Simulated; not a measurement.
Isolated molecules relaxed with PBE0-D4/def2-TZVP; ΔE leaves out vibrations. CBS: MP2 limit from def2 TZ/QZ plus the TZ coupled-cluster correction, frozen cores. This one scheme is used for every species. For Mg outer-core shells are correlated without core-valence functions, which leaves a few kJ/mol of doubt a bond. One conformer a species, not always the lowest.

Reaction (redistribution): `OB(O)S` + `C[CH2][Mg][O]C` → `COB(O)S` + `C[CH2][Mg][OH]`

```tsv
species	CCSD(T)/CBS(def2) energy (Eh)
`OB(O)S`	-574.86140
`C[CH2][Mg][O]C`	-394.06216
`COB(O)S`	-614.10447
`C[CH2][Mg][OH]`	-354.82367
```

Q: Work out ΔE.

A: ΔE = (-614.10447) + (-354.82367) − (-574.86140) − (-394.06216) = -0.00458 Eh = -12.0 kJ/mol.

Largest T1 diagnostic among the species: 0.012.

The D4 term adds −4.0 kJ/mol with B3LYP and −2.2 kJ/mol with PBE0; it sums over pairs of atoms, weighted by their polarisabilities, and B3LYP, whose exchange is more repulsive, gets the larger term. In def2-TZVPP, CCSD(T) changes the Hartree–Fock value by −6.1 kJ/mol (the triples alone add −1.0 kJ/mol) and MP2 changes it by −8.4 kJ/mol.

B3LYP here is the variant with VWN-RPA as its local correlation; programs differ in this.

Wall-clock times of runs on species here (7 to 13 atoms): PBE0-D4/def2-TZVPP single point (4 runs), 1.7 to 4.3 s each; PBE0-D4/def2-TZVP vibrational analysis (3 runs), 76 s to 2.7 min each. They ran on 2 to 4 threads of various AMD EPYC and Arm Neoverse processors (where recorded). Some hosts were shared with other jobs. The program was a development build.
